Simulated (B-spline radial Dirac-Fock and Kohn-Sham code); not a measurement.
The free radon atom: differential elastic cross section for electrons at 149 keV

Model: relativistic (Dirac) partial waves in the static field of the Dirac-Fock atom with Furness-McCarthy exchange, without polarisation or absorption potentials. Program: a radial finite-basis atomic code.

```tsv
θ (°)	dσ/dΩ (a₀²/sr)	Sherman function
5	1.89	0.000
10	0.187	0.001
15	0.0446	0.005
20	0.0161	0.011
25	0.00731	0.018
30	0.00386	0.024
35	0.00228	0.027
40	0.00147	0.024
45	0.00101	0.014
50	0.000735	-0.003
55	0.000555	-0.026
60	0.000433	-0.055
65	0.000346	-0.089
70	0.000282	-0.127
75	0.000234	-0.168
80	0.000197	-0.210
85	0.000168	-0.253
90	0.000145	-0.295
95	0.000126	-0.335
100	0.000111	-0.373
105	9.79e-05	-0.406
110	8.74e-05	-0.435
115	7.87e-05	-0.457
120	7.14e-05	-0.473
125	6.53e-05	-0.480
130	6.01e-05	-0.479
135	5.58e-05	-0.468
140	5.22e-05	-0.448
145	4.91e-05	-0.418
150	4.67e-05	-0.379
155	4.47e-05	-0.331
160	4.31e-05	-0.276
165	4.19e-05	-0.213
170	4.11e-05	-0.145
175	4.06e-05	-0.073
```

The total elastic cross section is 0.742 a₀², the first transport cross section 0.00329 a₀² and the second, weighted with (3/2) sin²θ, 0.00740 a₀². The mean deflection is ⟨1 − cos θ⟩ = 0.00443, and 0.066 % of the collisions scatter beyond 90°.

Phase shifts modulo π (rad) for κ = −1 to −5: 0.977, -0.136, -0.664, -1.003, -1.247.

Values without a named source are computed, but for edge energies of neutral atoms, which are taken from tables.
